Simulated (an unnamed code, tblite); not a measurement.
Complexes of Mo with 0 d electrons: gap (eV) at several levels, gas phase, relaxed structures; the unnamed code, xTB through tblite. Core potentials for Mo in the def2 sets, no spin–orbit coupling. Names give formal oxidation states. The structures are stationary points that may keep the symmetry of their start. Remarks come from the PBE and PBE0 runs and from stability tests at other levels; not every state was tested.

| species | state | geometry | GFN1-xTB | GFN2-xTB | PBE-D4/def2-SVP | r2SCAN-D4/def2-TZVP | PBE0-D4/def2-SVP | PBE0-D4/def2-TZVP | remarks |
| --- | --- | --- | --- | --- | --- | --- | --- | --- | --- |
| MoS2Cl2 | singlet | B3LYP-D4/def2-SVP | 2.51 | 1.77 | 2.04 | 2.22 | 3.75 | 3.70 | restricted SCF unstable in HF |
| MoO2Br2 (MoBr2O2) | singlet | B3LYP-D4/def2-SVP | 3.96 | 3.07 | 3.41 | 3.73 | 5.20 | 5.23 | restricted SCF unstable in HF |
| MoO2(OtBu)2 (C8H18MoO4) | singlet | PBE-D4/def2-SVP | 5.00 | 3.96 | 4.21 | 4.57 | 6.45 | 6.44 | – |
| cis-MoO2(S2COMe)2 (C4H6MoO4S4) | singlet | PBE-D4/def2-SVP | 2.65 | 2.19 | 2.59 | 2.86 | 4.36 | 4.41 | restricted SCF unstable in HF |
| cis-MoO2(hfac)2 (C10H2F12MoO6) | singlet | r2SCAN-D4/def2-SVP | 2.40 | 1.59 | 2.90 | 3.19 | 4.84 | 4.83 | restricted SCF unstable in HF |

**Question.** Estimate the rows for Mo(CtBu)(OH)3 (C5H12MoO3) (singlet, PBE-D4/def2-SVP geometry); MoO2(OH)2 (MoO4H2) (singlet, PBE0-D4/def2-SVP geometry).

**Answer.** 
```
                  species    state          geometry  GFN1-xTB  GFN2-xTB  PBE-D4/def2-SVP  r2SCAN-D4/def2-TZVP  PBE0-D4/def2-SVP  PBE0-D4/def2-TZVP                        remarks
Mo(CtBu)(OH)3 (C5H12MoO3)  singlet   PBE-D4/def2-SVP      3.30      2.28             3.58                 3.87              5.73               5.69  restricted SCF unstable in HF
       MoO2(OH)2 (MoO4H2)  singlet  PBE0-D4/def2-SVP      5.54      4.19             4.63                 5.03              7.03               7.02                              –
```

Over the 7 species that have every level, the mean is 3.62 at GFN1-xTB, 2.72 at GFN2-xTB, 3.34 at PBE-D4/def2-SVP, 3.64 at r2SCAN-D4/def2-TZVP, 5.34 at PBE0-D4/def2-SVP, 5.33 at PBE0-D4/def2-TZVP. Orbital gaps grow with the share of exact exchange and aren't one observable across functionals.

Time and hardware: r2SCAN-D4/def2-SVP relaxation in the unnamed code (31 atoms), 2.9 min on one NVIDIA H100 GPU, with 2 threads. The times give a sense of scale. The hosts and some GPUs were shared, so the times are rough. The unnamed code was a development build.
